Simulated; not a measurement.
Born–Oppenheimer molecular dynamics of C$_{2}$H$_{9}$BO (13 atoms, charge 0, multiplicity 1). It starts at the highest image of a converged band. Of that band: The profile has 2 maxima (images 6, 9) with wells between them (image 7): this band takes more than one step, which may be the mechanism or a detour left from its start path. Neighbouring images differ by up to 1.5 eV, so the band resolves the path poorly. A vibrational analysis at the climbing image gives one clearly imaginary mode, 1383i cm⁻¹: a first-order saddle point.

All numbers below come from RKS B3LYP-D4/6-31G* in the program.

```yaml
ensemble: NVE (velocity Verlet)
time_step: 0.5 fs
steps_asked: 200
starting_velocities_drawn_for: 300 K
seed: 2655
```

Frames 1 fs apart, positions in Å, forces in eV/Å.

Velocities at 25 fs (Å/ps):

```
B -1.18 15.83 -11.99
O -1.52 -0.74 7.09
H 3.03 -9.79 -9.30
C -3.86 -2.96 -0.10
H 19.27 0.41 -1.60
H 12.01 -13.62 -8.41
H -2.75 -5.57 -5.12
C 0.27 -2.09 -1.16
H 13.36 -0.91 18.22
H 3.66 -27.06 -8.66
H 1.99 -8.68 -5.34
H 6.60 23.76 -14.76
H 22.45 -56.36 66.22
```

```xyz
13
Properties=species:S:1:pos:R:3:forces:R:3 time_fs=25 energy_less_start_eV=-0.450 T=617
B -0.007 0.484 -0.188 -0.18 1.56 0.84
O 0.088 -0.174 1.633 0.24 -1.00 -1.42
H -0.755 -0.611 1.720 -0.76 -0.44 0.15
C 1.406 0.130 -0.770 0.64 0.51 -0.61
H 1.761 -0.900 -0.913 -0.38 -0.09 0.20
H 1.286 0.543 -1.805 0.47 -0.07 0.39
H 2.238 0.693 -0.271 -0.60 -0.30 -0.44
C -1.402 -0.070 -0.680 1.07 -0.21 -0.28
H -2.232 0.299 -0.105 -0.69 0.37 0.01
H -1.425 0.247 -1.718 -0.46 0.83 -0.32
H -1.506 -1.115 -0.843 -0.07 -1.55 0.38
H -0.160 1.701 0.080 0.39 -0.72 -0.08
H 0.252 0.261 2.451 0.34 1.11 1.16
13
Properties=species:S:1:pos:R:3:forces:R:3 time_fs=26 energy_less_start_eV=-0.439 T=609
B -0.008 0.501 -0.199 -0.16 1.38 0.74
O 0.086 -0.175 1.640 0.50 -0.12 0.33
H -0.755 -0.622 1.712 -0.62 -0.36 0.18
C 1.403 0.127 -0.770 0.78 0.35 -0.75
H 1.778 -0.900 -0.914 -0.55 -0.03 0.27
H 1.300 0.529 -1.812 0.41 -0.02 0.39
H 2.233 0.686 -0.278 -0.47 -0.15 -0.34
C -1.401 -0.073 -0.681 1.00 -0.54 -0.27
H -2.222 0.300 -0.087 -0.64 0.30 -0.18
H -1.424 0.224 -1.728 -0.53 0.90 -0.22
H -1.504 -1.131 -0.846 0.01 -1.06 0.56
H -0.152 1.721 0.065 0.35 -0.81 -0.10
H 0.276 0.209 2.521 -0.07 0.17 -0.60
13
Properties=species:S:1:pos:R:3:forces:R:3 time_fs=27 energy_less_start_eV=-0.384 T=571
B -0.010 0.519 -0.210 -0.10 1.04 0.59
O 0.085 -0.176 1.647 0.41 0.19 1.77
H -0.762 -0.638 1.705 -0.15 -0.10 0.19
C 1.400 0.125 -0.771 0.75 0.12 -0.85
H 1.790 -0.900 -0.912 -0.68 -0.02 0.32
H 1.319 0.515 -1.814 0.32 0.05 0.28
H 2.223 0.678 -0.288 -0.21 0.07 -0.14
C -1.400 -0.075 -0.682 0.74 -0.95 -0.31
H -2.218 0.303 -0.071 -0.44 0.14 -0.44
H -1.427 0.209 -1.741 -0.56 0.85 0.01
H -1.502 -1.157 -0.844 0.11 -0.30 0.70
H -0.140 1.733 0.049 0.28 -0.74 -0.08
H 0.299 0.158 2.585 -0.46 -0.36 -2.04
13
Properties=species:S:1:pos:R:3:forces:R:3 time_fs=28 energy_less_start_eV=-0.316 T=524
B -0.011 0.537 -0.221 -0.02 0.55 0.39
O 0.084 -0.177 1.655 0.09 0.04 2.47
H -0.769 -0.654 1.700 0.39 0.19 0.19
C 1.397 0.122 -0.773 0.58 -0.10 -0.89
H 1.796 -0.901 -0.906 -0.76 -0.05 0.36
H 1.340 0.502 -1.815 0.22 0.14 0.09
H 2.211 0.670 -0.300 0.14 0.31 0.10
C -1.398 -0.079 -0.684 0.41 -1.21 -0.33
H -2.218 0.308 -0.059 -0.19 -0.04 -0.69
H -1.436 0.203 -1.753 -0.56 0.72 0.31
H -1.500 -1.185 -0.835 0.20 0.44 0.76
H -0.126 1.739 0.032 0.18 -0.51 -0.02
H 0.317 0.105 2.630 -0.68 -0.48 -2.73
13
Properties=species:S:1:pos:R:3:forces:R:3 time_fs=29 energy_less_start_eV=-0.300 T=513
B -0.013 0.557 -0.231 0.08 -0.06 0.14
O 0.083 -0.178 1.665 -0.25 -0.27 2.46
H -0.774 -0.668 1.697 0.75 0.40 0.18
C 1.395 0.120 -0.775 0.36 -0.20 -0.84
H 1.794 -0.902 -0.898 -0.77 -0.14 0.37
H 1.363 0.489 -1.814 0.12 0.20 -0.13
H 2.200 0.665 -0.310 0.45 0.49 0.33
C -1.395 -0.083 -0.686 0.12 -1.24 -0.32
H -2.220 0.313 -0.054 0.03 -0.20 -0.85
H -1.450 0.204 -1.762 -0.51 0.54 0.56
H -1.495 -1.210 -0.819 0.26 0.96 0.73
H -0.109 1.740 0.015 0.08 -0.14 0.07
H 0.329 0.047 2.650 -0.70 -0.33 -2.70
13
Properties=species:S:1:pos:R:3:forces:R:3 time_fs=30 energy_less_start_eV=-0.359 T=553
B -0.014 0.576 -0.241 0.18 -0.74 -0.12
O 0.082 -0.179 1.675 -0.54 -0.55 1.73
H -0.771 -0.679 1.695 0.81 0.43 0.14
C 1.394 0.117 -0.778 0.23 -0.12 -0.71
H 1.785 -0.904 -0.886 -0.73 -0.25 0.37
H 1.387 0.479 -1.815 0.03 0.23 -0.31
H 2.194 0.665 -0.318 0.59 0.53 0.45
C -1.393 -0.088 -0.689 -0.06 -1.04 -0.25
H -2.222 0.315 -0.056 0.15 -0.31 -0.88
H -1.470 0.209 -1.766 -0.43 0.34 0.70
H -1.487 -1.225 -0.796 0.29 1.21 0.61
H -0.092 1.739 -0.001 -0.03 0.30 0.18
H 0.335 -0.014 2.644 -0.48 -0.05 -1.90
13
Properties=species:S:1:pos:R:3:forces:R:3 time_fs=31 energy_less_start_eV=-0.435 T=605
B -0.015 0.594 -0.251 0.25 -1.35 -0.38
O 0.081 -0.180 1.688 -0.78 -0.68 0.17
H -0.760 -0.685 1.695 0.54 0.28 0.06
C 1.392 0.115 -0.782 0.26 0.18 -0.53
H 1.769 -0.909 -0.870 -0.65 -0.35 0.35
H 1.412 0.471 -1.818 -0.05 0.21 -0.38
H 2.193 0.670 -0.321 0.50 0.39 0.43
C -1.390 -0.095 -0.691 -0.11 -0.62 -0.12
H -2.223 0.315 -0.067 0.15 -0.34 -0.76
H -1.493 0.218 -1.763 -0.32 0.15 0.69
H -1.477 -1.229 -0.768 0.30 1.16 0.44
H -0.076 1.742 -0.016 -0.12 0.71 0.28
H 0.336 -0.076 2.621 0.04 0.27 -0.25
13
Properties=species:S:1:pos:R:3:forces:R:3 time_fs=32 energy_less_start_eV=-0.446 T=614
B -0.016 0.611 -0.262 0.29 -1.73 -0.58
O 0.079 -0.182 1.700 -0.95 -0.49 -1.83
H -0.745 -0.690 1.695 0.00 -0.03 -0.03
C 1.391 0.112 -0.786 0.44 0.59 -0.35
H 1.747 -0.917 -0.851 -0.56 -0.39 0.31
H 1.436 0.465 -1.825 -0.11 0.13 -0.32
H 2.197 0.679 -0.321 0.25 0.11 0.30
C -1.388 -0.101 -0.694 -0.04 -0.01 0.04
H -2.222 0.311 -0.086 0.05 -0.30 -0.51
H -1.519 0.229 -1.754 -0.20 -0.03 0.54
H -1.464 -1.222 -0.735 0.28 0.80 0.23
H -0.060 1.750 -0.028 -0.20 0.92 0.33
H 0.338 -0.135 2.595 0.75 0.43 1.87
13
Properties=species:S:1:pos:R:3:forces:R:3 time_fs=33 energy_less_start_eV=-0.430 T=604
B -0.017 0.627 -0.272 0.30 -1.77 -0.69
O 0.077 -0.184 1.710 -0.77 0.00 -2.78
H -0.730 -0.694 1.695 -0.61 -0.39 -0.11
C 1.390 0.110 -0.790 0.67 0.96 -0.22
H 1.719 -0.929 -0.829 -0.47 -0.31 0.27
H 1.459 0.460 -1.835 -0.16 0.00 -0.16
H 2.203 0.689 -0.317 -0.06 -0.22 0.12
C -1.385 -0.108 -0.696 0.13 0.76 0.22
H -2.220 0.305 -0.109 -0.13 -0.20 -0.17
H -1.548 0.239 -1.739 -0.07 -0.19 0.26
H -1.449 -1.208 -0.700 0.24 0.18 0.02
H -0.047 1.768 -0.037 -0.25 0.85 0.32
H 0.347 -0.190 2.587 1.19 0.32 2.91
13
Properties=species:S:1:pos:R:3:forces:R:3 time_fs=34 energy_less_start_eV=-0.462 T=625
B -0.018 0.641 -0.284 0.29 -1.52 -0.70
O 0.074 -0.186 1.720 -0.13 0.36 -1.65
H -0.720 -0.702 1.694 -0.96 -0.60 -0.13
C 1.390 0.109 -0.795 0.83 1.19 -0.15
H 1.687 -0.944 -0.805 -0.39 -0.13 0.20
H 1.481 0.455 -1.846 -0.20 -0.14 0.05
H 2.208 0.696 -0.312 -0.31 -0.50 -0.03
C -1.383 -0.114 -0.698 0.34 1.56 0.39
H -2.220 0.297 -0.133 -0.34 -0.07 0.22
H -1.576 0.247 -1.722 0.05 -0.32 -0.09
H -1.431 -1.192 -0.665 0.20 -0.55 -0.16
H -0.035 1.794 -0.042 -0.28 0.52 0.24
H 0.367 -0.242 2.605 0.90 0.20 1.81
13
Properties=species:S:1:pos:R:3:forces:R:3 time_fs=35 energy_less_start_eV=-0.462 T=624
B -0.018 0.654 -0.296 0.27 -1.08 -0.65
O 0.071 -0.188 1.728 0.44 0.21 0.34
H -0.720 -0.716 1.692 -0.79 -0.50 -0.08
C 1.390 0.108 -0.799 0.88 1.20 -0.10
H 1.651 -0.960 -0.778 -0.32 0.13 0.12
H 1.500 0.449 -1.857 -0.23 -0.26 0.22
H 2.211 0.699 -0.308 -0.44 -0.68 -0.11
C -1.380 -0.119 -0.700 0.47 2.16 0.55
H -2.224 0.288 -0.156 -0.47 0.03 0.55
H -1.605 0.253 -1.706 0.16 -0.44 -0.43
H -1.411 -1.181 -0.631 0.17 -1.09 -0.29
H -0.027 1.824 -0.046 -0.31 0.05 0.12
H 0.395 -0.292 2.640 0.16 0.27 -0.24
13
Properties=species:S:1:pos:R:3:forces:R:3 time_fs=36 energy_less_start_eV=-0.386 T=572
B -0.018 0.666 -0.309 0.25 -0.63 -0.57
O 0.069 -0.190 1.737 0.53 -0.32 1.77
H -0.726 -0.734 1.689 -0.21 -0.13 0.02
C 1.391 0.109 -0.804 0.74 1.03 -0.04
H 1.612 -0.975 -0.751 -0.23 0.41 0.02
H 1.518 0.440 -1.866 -0.25 -0.35 0.32
H 2.210 0.696 -0.305 -0.42 -0.72 -0.12
C -1.377 -0.122 -0.702 0.45 2.33 0.71
H -2.231 0.279 -0.173 -0.46 0.06 0.75
H -1.632 0.254 -1.694 0.27 -0.54 -0.68
H -1.390 -1.180 -0.601 0.15 -1.16 -0.41
H -0.021 1.855 -0.048 -0.32 -0.41 0.00
H 0.424 -0.339 2.673 -0.50 0.45 -1.77
```

Of the whole run (100 fs, mean temperature of the second half 479 K): The conserved energy stayed within 0.23 meV per atom of its start (net change 0.11 meV per atom), so the integration is sound. The kinetic energy rose, since the run started high on the potential surface and went downhill. It ends in pieces (C2H7B + H2O), so much of that is their flight and rotation, not heat. A run of 0.1 ps of so small a system gives no equilibrium averages. The orbitals stay closed-shell, which can raise the energy where a bond breaks towards radicals; this wasn't checked here.

Run time: 11 min on 1 thread of Arm Neoverse V1, with other jobs on the host, peak memory 0.15 GiB.
